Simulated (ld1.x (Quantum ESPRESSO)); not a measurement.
## LDA (PZ) TM dataset for C, scalar-relativistic all-electron reference.

ld1.x (Quantum ESPRESSO) 7.5 was run on this input:

```
&input
   title='C', zed=6., rel=1, dft='PZ', iswitch=3,
   config='[He] 2s2 2p2 3d-2',
   nld=3, rlderiv=1.60, eminld=-3.0, emaxld=5.0, deld=0.02
 /
 &inputp
   pseudotype=2, tm=.true., lloc=-1, rcloc=0.60,
   nlcc=.true., new_core_ps=.true., rcore=0.85,
   file_pseudopw='C.UPF', file_wfcaegen='ae.wfc', file_wfcncgen='nc.wfc', file_beta='beta', file_chi='chi'
 /
3
2S  1  0   2.00   0.00  0.80  0.80  0.0
2P  2  1   2.00   0.00  1.35  1.35  0.0
3D  3  2  -2.00  -0.10  1.45  1.45  0.0
 &test
   configts(1)='2s2 2p2'
 /
```

Command:

```bash
ld1.x < C.in > C.out
```

Resulting log (shortened: banner, matrices, multipoles, cross overlaps and the repeated all-electron block are left out):

```
Program LD1 v.7.5
     --------------------------- All-electron run ----------------------------

     C
     scalar relativistic calculation

     atomic number is  6.00
     dft =PZ   lsd =0 sic =0 latt =0  beta=0.20 tr2=1.0E-14
     Exchange-correlation= PZ
                           (   1   1   0   0   0   0   0)
     mesh =1073 r(mesh) = 100.30751 a.u. xmin = -7.00 dx = 0.01250
     1 Ry =  13.60569312 eV, c = 137.03599908

     n l     nl                  e(Ry)          e(Ha)          e(eV)
     1 0     1S 1( 2.00)       -19.9045        -9.9522      -270.8145
     2 0     2S 1( 2.00)        -1.0028        -0.5014       -13.6439
     2 1     2P 1( 2.00)        -0.3984        -0.1992        -5.4201

     final scf error:  4.8E-15 reached in  19 iterations

     Etot =     -74.880852 Ry,     -37.440426 Ha,   -1018.805888 eV

     Ekin =      74.467893 Ry,      37.233946 Ha,    1013.187298 eV
     Encl =    -175.155012 Ry,     -87.577506 Ha,   -2383.105341 eV
     Eh   =      35.264635 Ry,      17.632317 Ha,     479.799801 eV
     Exc  =      -9.458368 Ry,      -4.729184 Ha,    -128.687646 eV

     normalization and overlap integrals

     s(1S/1S) =  1.000000  <r> =   0.2727  <r2> =    0.1008  r(max) =   0.1752
     s(2S/2S) =  1.000000  <r> =   1.5829  <r2> =    3.0397  r(max) =   1.2162
     s(2P/2P) =  1.000000  <r> =   1.7944  <r2> =    4.2270  r(max) =   1.1862

     ------------------------ End of All-electron run ------------------------

     --------------------- Generating NC pseudopotential ---------------------

      Generating local potential from pseudized AE potential:
      Matching radius rcloc =   0.6000

      Local pseudo, rcloc= 0.596 Estimated cut-off energy=    65.61 Ry

      Computing core charge for nlcc:

       r > 0.86 : true rho core
      Core charge pseudized with two Bessel functions
      Integrated core pseudo-charge :   0.32

      Wfc   2S  rcut= 0.805  Using Troullier-Martins method

      Wfc   2P  rcut= 1.361  Using Troullier-Martins method

      Wfc   3D  rcut= 1.467  Using Troullier-Martins method

     ------------------- End of pseudopotential generation -------------------

     Computing logarithmic derivative in   1.59123
     Computing logarithmic derivative in   1.59123
     Computing the partial wave expansion
     R is outside the sphere for l=    0 j= 0.00
     R is outside the sphere for l=    1 j= 0.00
     R is outside the sphere for l=    2 j= 0.00

     ---------------------- Testing the pseudopotential ----------------------

     C
     scalar relativistic calculation

     atomic number is  6.00   valence charge is  4.00
     dft =PZ   lsd =0 sic =0 latt =0  beta=0.20 tr2=1.0E-14
     mesh =1073 r(mesh) = 100.30751 xmin = -7.00 dx = 0.01250

     n l     nl             e AE (Ry)        e PS (Ry)    De AE-PS (Ry)
     1 0     2S   1( 2.00)       -1.00281       -1.00280       -0.00001
     2 1     2P   1( 2.00)       -0.39837       -0.39837        0.00000

     eps = 2.0E-16  iter =  4

     Etot =     -74.880852 Ry,     -37.440426 Ha,   -1018.805888 eV
     Etotps =   -11.074389 Ry,      -5.537195 Ha,    -150.674741 eV

     Ekin =       6.427686 Ry,       3.213843 Ha,      87.453119 eV
     Encl =     -24.589942 Ry,     -12.294971 Ha,    -334.563206 eV
     Ehrt =       8.727164 Ry,       4.363582 Ha,     118.739115 eV
     Ecxc =      -3.216933 Ry,      -1.608467 Ha,     -43.768606 eV
     (Ecc =      -0.325861 Ry,      -0.162931 Ha,      -4.433566 eV)
     Epseu=       1.577636 Ry,       0.788818 Ha,      21.464837 eV

     ---------------------- End of pseudopotential test ----------------------
```

Generation and configuration tests took about 1.2 s on one core of a shared server CPU.
